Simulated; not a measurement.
Task: These are the eigenvalues of the occupied orbitals of an atom or ion with whole-number occupations (hartree). Calculated with a radial shooting solver on a logarithmic mesh with Libxc functionals: scalar-relativistic Kohn-Sham, r2SCAN, spin-polarised, spherical densities, finite nucleus; meta-GGA in the generalised Kohn-Sham scheme; Fermi nuclear charge, rms radius of each element as measured or else 0.836 A^(1/3) + 0.57 fm.

| orbital | eigenvalue |
|---|---|
| 1s up | -4496.738 |
| 1s down | -4496.737 |
| 2s up | -850.6898 |
| 2s down | -850.6897 |
| 2p up | -702.0512 |
| 2p down | -702.0509 |
| 3s up | -218.2956 |
| 3s down | -218.2759 |
| 3p up | -177.1035 |
| 3p down | -177.0829 |
| 3d up | -142.3491 |
| 3d down | -142.3334 |
| 4s up | -58.05927 |
| 4s down | -58.04911 |
| 4p up | -44.56399 |
| 4p down | -44.55691 |
| 4d up | -31.29092 |
| 4d down | -31.28224 |
| 4f up | -17.40264 |
| 4f down | -17.38535 |
| 5s up | -14.52056 |
| 5s down | -14.46209 |
| 5p up | -10.31213 |
| 5p down | -10.23086 |
| 5d up | -5.90985 |
| 5d down | -5.80818 |
| 6s up | -3.57492 |
| 6s down | -3.49395 |
| 6p up | -2.45603 |
| 6p down | -2.39769 |
| 5f up | -1.85391 |
| 7s up | -1.25313 |

Which element is it, and in what charge state? The configuration may be excited. Open shells, if any, are filled with parallel spins first.

Result: Z = 94, plutonium, charge +4: Pu4+ in [Rn] 5f3 7s1. The list shows which subshells hold electrons but not how many an open one holds; the 1s level, -4496.7 hartree, gives Z - s = 94.8 by -(Z - s)^2/2, which with screening and relativity narrows Z to a few neighbours, and the depths of the outer levels then fix element, charge and occupations together.

The calculation behind this needed 0.33 s of wall time on one thread (processor not recorded).
